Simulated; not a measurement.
## Calibrating B3LYP-D4/def2-TZVPP on molecular compounds of Zr

The vertical ionisation energy (cation less neutral) in eV of 7 molecular compounds of Zr: x at B3LYP-D4/def2-TZVPP, y at CCSD(T)/def2-TZVPP. Shapes, held fixed at every level: PBE0-D4/def2-TZVP. Flexible molecules stand in one conformer, not always the lowest. Programs: an electronic-structure code.

| molecule | x (eV) | y (eV) |
| --- | --- | --- |
| C3H9F2NSeZr (SMILES C[Se][Zr]([F])([F])[N](C)C) | 8.35 | 8.43 |
| C3H9Cl2NOZr (SMILES CC[N](C)[Zr]([OH])([Cl])[Cl]) | 8.64 | 8.78 |
| C2H6F2INZr (SMILES C[N](C)[Zr]([F])([F])[I]) | 8.79 | 9.05 |
| Zr(SeH)3F | 8.99 | 9.33 |
| CH3ClF2SeZr (SMILES C[Se][Zr]([F])([F])[Cl]) | 9.34 | 9.32 |
| C8H4Zr (SMILES C#[C][Zr]([C]#C)([C]#C)[C]#C) | 9.57 | ? |
| CH3BrF2OZr (SMILES C[O][Zr]([F])([F])[Br]) | 10.62 | 10.90 |

Fit y = c + s·x to the known rows and predict y for C8H4Zr.


1. Means of the 6 rows: x = 9.1217, y = 9.302.
2. Σ(Δx)² = 3.2475, Σ(Δx·Δy) = 3.4025, so the slope is 3.4025/3.2475 = 1.0477.
3. Intercept: 9.302 − (1.0477) × 9.1217 = -0.255. The largest residual of the fit is 0.21.
4. C8H4Zr: -0.255 + 1.0477 × 9.57 = 9.77 eV.

CCSD(T)/def2-TZVPP gives 10.46 eV, so the prediction is off by -0.69 eV, more than the largest residual. Uncorrected, B3LYP-D4/def2-TZVPP misses C8H4Zr by -0.89 eV, and the other rows by 0.19 on average. The line removes about 20 % of this miss. Left out in turn, the other rows are missed by 0.15 eV on average, so the withheld one doesn't follow the line. Cations run unrestricted. For atoms past krypton def2 sets carry core potentials with scalar relativity. Relativity is left out for Br, Se. Outer-core shells of Br, I, Se, Zr are correlated, in sets that cover them unevenly.

Wall time of the runs with 8 to 17 atoms in the input: B3LYP-D4/def2-TZVPP single point (7 runs), 3 to 16 s each on 2 to 4 threads, plus one NVIDIA H100 GPU for 6 of the runs; CCSD(T)/def2-TZVPP single point (7 runs), 6 to 50 s each on one NVIDIA H100 GPU, with 2 to 4 threads. They ran on 2 to 4 threads of AMD EPYC 7R13 (where recorded), plus one NVIDIA H100 GPU for 13 of the runs. This isn't a like-for-like benchmark. Some hosts and some GPUs were shared, and the program was a development build.
